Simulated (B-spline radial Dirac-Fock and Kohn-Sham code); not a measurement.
# Two-hole binding energies of Mt³⁴⁺

System: meitnerium as Mt³⁴⁺, configuration 1s2 2s2 2p6 3s2 3p6 3d10 4s2 4p6 4d10 4f14 5s2 5p6 5d7 (predicted ground configuration).

Level of theory: ΔSCF Dirac-Fock with Breit, self-energy and vacuum polarisation, finite nucleus, configuration average; a radial finite-basis atomic code. U is the two-hole binding energy less the two single-hole energies, the effective repulsion of the holes after relaxation. Each two-hole energy is an average over J within one jj subconfiguration.

| holes | E(a) (eV) | E(b) (eV) | E(ab) (eV) | U (eV) |
| --- | --- | --- | --- | --- |
| 1s⁻² | 178392.1 | 178392.1 | 359731.1 | 2946.9 |
| 1s⁻¹ 2p1/2⁻¹ | 178392.1 | 35795.0 | 215166.3 | 979.2 |
| 1s⁻¹ 2p3/2⁻¹ | 178392.1 | 26620.7 | 205608.2 | 595.4 |
| 1s⁻¹ 3p1/2⁻¹ | 178392.1 | 10171.5 | 188881.6 | 318.0 |
| 1s⁻¹ 3p3/2⁻¹ | 178392.1 | 7947.7 | 186563.7 | 223.9 |
| 2p1/2⁻² | 35795.0 | 35795.0 | 72257.0 | 667.0 |
| 2s⁻¹ 3p1/2⁻¹ | 36861.8 | 10171.5 | 47265.9 | 232.6 |
| 2p1/2⁻¹ 3s⁻¹ | 35795.0 | 10668.7 | 46685.2 | 221.5 |
| 2s⁻¹ 3d5/2⁻¹ | 36861.8 | 6803.9 | 43864.9 | 199.2 |
| 2p1/2⁻¹ 3d5/2⁻¹ | 35795.0 | 6803.9 | 42801.9 | 203.0 |
| 3p1/2⁻¹ 3p3/2⁻¹ | 10171.5 | 7947.7 | 18268.6 | 149.4 |
| 4f5/2⁻¹ 4f7/2⁻¹ | 1942.7 | 1911.9 | ? | ? |
| 5p1/2⁻² | 1554.0 | 1554.0 | 3157.1 | 49.1 |
| 5p1/2⁻¹ 5p3/2⁻¹ | 1554.0 | 1352.6 | 2950.4 | 43.8 |

Problem. Give the missing two-hole energy and U.

Solution. E(ab) = 3933.5 eV and U = 78.8 eV.

Values without a named source are computed, but for edge energies of neutral atoms, which are taken from tables.
